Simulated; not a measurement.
Start from `BB[SiH2]O` and change one atom or group to get `CB[SiH2]O`.

PBE0-D4/def2-TZVP geometries, multiplicity 1. Each molecule was computed in one conformer, which needn't be the lowest.

| property | `BB[SiH2]O` |
| --- | --- |
| HOMO energy (ωB97M-V/def2-TZVPP) / eV | -9.46 |
| zero-point energy (PBE0-D4/def2-TZVP) / kJ/mol | 168.6 |
| HOMO energy (PBE0/def2-TZVPP) / eV | -7.34 |
| LUMO energy (PBE0/def2-TZVPP) / eV | -0.71 |
| HOMO energy (B3LYP/def2-TZVPP) / eV | -7.11 |
| size of the dipole moment (ωB97M-V/def2-TZVPP) / D | 0.93 |

Task: Give the same properties after the change, and the shifts. (Estimate.)

Result: The calculation gave: 
| property | `CB[SiH2]O` | shift |
| --- | --- | --- |
| HOMO energy (ωB97M-V/def2-TZVPP) / eV | -9.69 | -0.23 |
| zero-point energy (PBE0-D4/def2-TZVP) / kJ/mol | 207.4 | 38.8 |
| HOMO energy (PBE0/def2-TZVPP) / eV | -7.50 | -0.16 |
| LUMO energy (PBE0/def2-TZVPP) / eV | -1.82 | -1.11 |
| HOMO energy (B3LYP/def2-TZVPP) / eV | -7.33 | -0.22 |
| size of the dipole moment (ωB97M-V/def2-TZVPP) / D | 2.17 | 1.24 |

With PBE0 the HOMO falls by 0.16 eV and the LUMO falls by 1.11 eV, so the gap narrows by about 0.95 eV. PBE moves the HOMO by 0.06 eV and ωB97M-V by -0.23 eV. The zero-point energy changes by 38.8 kJ/mol with +3 modes. Dipoles are sizes alone; their direction can turn.

B3LYP here is the variant with VWN-RPA as its local correlation; programs differ in this.

Wall-clock times of runs on species here (10 to 11 atoms): PBE0-D4/def2-TZVPP single point (2 runs), 2.8 to 3.1 s each; B97M-V/def2-TZVPP single point (2 runs), 10 to 11 s each; wB97M-V/def2-TZVPP single point (2 runs), 12 to 13 s each; PBE0-D4/def2-TZVP relaxation (2 runs), 35 to 37 s each; PBE0-D4/def2-TZVP vibrational analysis (2 runs), 1.9 to 2.7 min each. They ran on 2 threads of Arm Neoverse V2. The hosts were shared with other jobs. The program was a development build.
